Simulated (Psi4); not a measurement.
C$_{6}$H$_{7}$, charge +1, singlet, geometry from GFN2-xTB (a state made from the parent by changing its charge); Psi4 with MP2/STO-3G.

This input is right and runs as meant.

Input for Psi4:
```
memory 2 GB

molecule mol {
1 1
C    -0.015159   -1.219191   -0.246201
C     1.221763   -0.942162   -0.244749
C     1.293384    0.577183   -0.194799
C     0.246475    1.289809    0.182180
C    -1.079195    0.701053    0.521246
C    -1.318643   -0.717404   -0.143735
H     2.131427   -1.507382   -0.288770
H     2.260121    0.969168   -0.465594
H     0.343441    2.359084    0.320181
H    -1.893583    1.332840    0.161842
H    -1.164267    0.650559    1.611819
H    -1.812102   -0.651925   -1.118068
H    -1.956787   -1.288070    0.534940
}

set {
  basis sto-3g
  reference rhf
}

energy('mp2')
print_variables()
```

It converges to -228.49859 Eh.

Edit:
```diff
 1 1
-C    -0.015159   -1.219191   -0.246201
-C     1.221763   -0.942162   -0.244749
-C     1.293384    0.577183   -0.194799
-C     0.246475    1.289809    0.182180
-C    -1.079195    0.701053    0.521246
-C    -1.318643   -0.717404   -0.143735
-H     2.131427   -1.507382   -0.288770
-H     2.260121    0.969168   -0.465594
-H     0.343441    2.359084    0.320181
-H    -1.893583    1.332840    0.161842
-H    -1.164267    0.650559    1.611819
-H    -1.812102   -0.651925   -1.118068
-H    -1.956787   -1.288070    0.534940
+C    -0.01515903   -1.21919119   -0.24620081
+C     1.22176268   -0.94216196   -0.24474904
+C     1.29338382    0.57718316   -0.19479890
+C     0.24647538    1.28980862    0.18217952
+C    -1.07919537    0.70105320    0.52124576
+C    -1.31864262   -0.71740437   -0.14373502
+H     2.13142724   -1.50738160   -0.28876970
+H     2.26012098    0.96916819   -0.46559405
+H     0.34344149    2.35908445    0.32018135
+H    -1.89358271    1.33284049    0.16184182
+H    -1.16426677    0.65055858    1.61181948
+H    -1.81210227   -0.65192459   -1.11806823
+H    -1.95678691   -1.28807024
 }
```

What happens when this is run?

The z coordinate of atom 13 was lost. The program stops before any SCF cycle: `qcelemental.exceptions.MoleculeFormatError: Unprocessable Molecule remnants under [psi4, xyz, xyz+, psi4+]:`.

Edit:
```diff
 1 1
-C    -0.015159   -1.219191   -0.246201
-C     1.221763   -0.942162   -0.244749
-C     1.293384    0.577183   -0.194799
-C     0.246475    1.289809    0.182180
-C    -1.079195    0.701053    0.521246
-C    -1.318643   -0.717404   -0.143735
-H     2.131427   -1.507382   -0.288770
-H     2.260121    0.969168   -0.465594
-H     0.343441    2.359084    0.320181
-H    -1.893583    1.332840    0.161842
-H    -1.164267    0.650559    1.611819
-H    -1.812102   -0.651925   -1.118068
-H    -1.956787   -1.288070    0.534940
+C    -0.01515903   -1.21919119   -0.24620081
+C     1.22176268   -0.94216196   -0.24474904
+C     1.29338382    0.57718316   -0.19479890
+C     0.24647538    1.28980862    0.18217952
+C    -1.07919537    0.70105320    0.52124576
+C    -1.31864262   -0.71740437   -0.14373502
+H     2.13142724   -1.50738160   -0.28876970
+H     2.26012098    0.96916819   -0.46559405
+H     0.34344149    2.35908445    0.32018135
+H    -1.89358271    1.33284049    0.16184182
+H    -1.16426677    0.65055858    1.61181948
+H    -1.81210227   -0.65192459   -1.11806823
+H    -1.95678691   -1.28807024    0.53494007
+H    -1.95678691   -1.28807024    0.53494007
 }
```

What does the program do after this edit?

The line of atom 13 was pasted twice. The program stops before any SCF cycle: `qcelemental.exceptions.ValidationError: Following atoms are too close: [(12, np.int64(13), np.float64(0.0))]`.

Edit:
```diff
+symmetry d2h
 }
```

What does the program do after this edit?

A point group was forced that the molecule lacks. The program stops before any SCF cycle: `Fatal Error: User specified point group (D2h) is not a subgroup of the highest`.

Edit:
```diff
 1 1
-C    -0.015159   -1.219191   -0.246201
-C     1.221763   -0.942162   -0.244749
-C     1.293384    0.577183   -0.194799
-C     0.246475    1.289809    0.182180
-C    -1.079195    0.701053    0.521246
-C    -1.318643   -0.717404   -0.143735
-H     2.131427   -1.507382   -0.288770
-H     2.260121    0.969168   -0.465594
-H     0.343441    2.359084    0.320181
-H    -1.893583    1.332840    0.161842
-H    -1.164267    0.650559    1.611819
-H    -1.812102   -0.651925   -1.118068
-H    -1.956787   -1.288070    0.534940
+C    -0.01515903   -1.21919119   -0.24620081
+C     1.22176268   -0.94216196   -0.24474904
+C     1.29338382    0.57718316   -0.19479890
+C     0.24647538    1.28980862    0.18217952
+C    -1.07919537    0.70105320    0.52124576
+C    -1.31864262   -0.71740437   -0.14373502
+H     2.13142724   -1.50738160   -0.28876970
+H     2.26012098    0.96916819   -0.46559405
+H     0.34344149    2.35908445    0.32018135
+H    -1.32351157    0.89058939    0.41342458
+H    -1.16426677    0.65055858    1.61181948
+H    -1.81210227   -0.65192459   -1.11806823
+H    -1.95678691   -1.28807024    0.53494007
 }
```

What does the program do after this edit?

Atom 10 was placed far too close to atom 5. The run ends without an error, but with the wrong result: -225.43420 Eh against -228.49859 Eh for the correct input (3.06 Eh). Signs: nuclear repulsion 220.58 Eh in place of 212.09 Eh; MP2 correlation energy -0.3254 Eh in place of -0.3393 Eh.
